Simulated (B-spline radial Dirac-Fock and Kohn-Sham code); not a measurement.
# Electron momentum distribution of Ac⁺: Compton profiles

System: the Ac⁺ ion in the configuration [Rn] 5f1 7s1 (not the ground configuration).

These are calculated numbers from a radial finite-basis atomic code; the model is the impulse approximation on relativistic Hartree-Fock (Dirac-Fock) wave functions, averaged over the configuration. pz is in atomic units of momentum; subshell profiles are per electron, for a selection of subshells; open shells are spread over both j values by their weights.

| pz | J total | J 3p1/2 | J 4d3/2 | J 5p3/2 | J 7s1/2 |
| --- | --- | --- | --- | --- | --- |
| 0 | 12.23 | 0.0358 | 0.0623 | 0.187 | 1.76 |
| 0.1 | 11.98 | 0.0358 | 0.0623 | 0.187 | 1.54 |
| 0.2 | 11.38 | 0.0358 | 0.0623 | 0.187 | 1.03 |
| 0.3 | 10.73 | 0.0358 | 0.0623 | 0.187 | 0.540 |
| 0.4 | 10.20 | 0.0358 | 0.0623 | 0.187 | 0.241 |
| 0.5 | 9.754 | 0.0358 | 0.0623 | 0.186 | 0.124 |
| 0.6 | 9.333 | 0.0358 | 0.0623 | 0.186 | 0.0986 |
| 0.8 | 8.419 | 0.0358 | 0.0623 | 0.183 | 0.0914 |
| 1 | 7.506 | 0.0358 | 0.0623 | 0.178 | 0.0592 |
| 1.2 | 6.758 | 0.0357 | 0.0623 | 0.170 | 0.0287 |
| 1.4 | 6.209 | 0.0357 | 0.0623 | 0.159 | 0.0129 |
| 1.6 | 5.806 | 0.0357 | 0.0623 | 0.146 | 0.00735 |
| 1.8 | 5.480 | 0.0357 | 0.0622 | 0.131 | 0.00624 |
| 2 | 5.184 | 0.0357 | 0.0622 | 0.114 | 0.00618 |
| 2.5 | 4.458 | 0.0356 | 0.0618 | 0.0742 | 0.00486 |
| 3 | 3.784 | 0.0355 | 0.0611 | 0.0431 | 0.00256 |
| 4 | 2.871 | 0.0351 | 0.0577 | 0.0157 | 0.000673 |
| 5 | 2.405 | 0.0343 | 0.0511 | 0.0126 | 0.000594 |
| 7 | 1.758 | 0.0314 | 0.0322 | 0.00873 | 0.000228 |
| 10 | 1.035 | 0.0240 | 0.0102 | 0.00174 | 6.72e-05 |
| 15 | 0.5100 | 0.0106 | 0.00241 | 0.00110 | 2.64e-05 |
| 20 | 0.2909 | 0.00353 | 0.00222 | 0.000386 | 6.60e-06 |
| 30 | 0.1161 | 0.00131 | 0.000844 | 8.25e-05 | 4.19e-06 |
| 40 | 0.05544 | 0.00117 | 0.000221 | 6.86e-05 | < 1e-6 |
| 60 | 0.01811 | 0.000451 | 1.79e-05 | 1.86e-05 | < 1e-6 |
| 100 | 0.004179 | 5.50e-05 | < 1e-6 | 1.25e-06 | < 1e-6 |

J(0) = 12.23. The 6p3/2 subshell gives the largest part, 16 %.

Mean momentum ⟨p⟩ by subshell (a.u.): 1s1/2 105, 2s1/2 37.2, 2p1/2 48.4, 2p3/2 39.7, 3s1/2 18.5, 3p1/2 22.1, 3p3/2 19.5, 3d3/2 23.4, 3d5/2 22.6, 4s1/2 9.84, 4p1/2 11.1, 4p3/2 10.0, 4d3/2 11.2, 4d5/2 10.9, 4f5/2 11.8, 4f7/2 11.6, 5s1/2 4.75, 5p1/2 5.10, 5p3/2 4.60, 5d3/2 4.58, 5d5/2 4.43, 5f5/2 2.45, 5f7/2 2.36, 6s1/2 1.94, 6p1/2 1.96, 6p3/2 1.70, 7s1/2 0.622.
